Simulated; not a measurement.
Input:

Input:
```yaml
crystal:
  periodic: [false, false, false]
  atoms:
    - {symbol: C, position_ang: [-1.56289751, 0.07488891, -0.02921117]}
    - {symbol: C, position_ang: [-0.35967586, -0.44105238, -0.71570794]}
    - {symbol: C, position_ang: [0.95593966, -0.09731581, -0.06182134]}
    - {symbol: O, position_ang: [1.07916202, 0.54670366, 0.94593619]}
    - {symbol: H, position_ang: [-1.46340044, 0.65405543, 0.87601448]}
    - {symbol: H, position_ang: [-2.54601833, -0.12457396, -0.42903952]}
    - {symbol: H, position_ang: [-0.29230953, -0.09028344, -1.75903592]}
    - {symbol: H, position_ang: [-0.37919533, -1.53842485, -0.82296003]}
    - {symbol: H, position_ang: [1.84742969, -0.49352672, -0.59202579]}
basis:
  gaussian:
    orbitals: def2-TZVPD
hamiltonian:
  xc: {name: r2SCANh}
magnetization: {spin_polarized: true, initial_magnetization: 1}
output: {forces: true}
```

Problem. Which total energy does the run end on?

Solution. -192.43247 Eh (r2SCANh/def2-TZVPD). The basis has 196 functions.
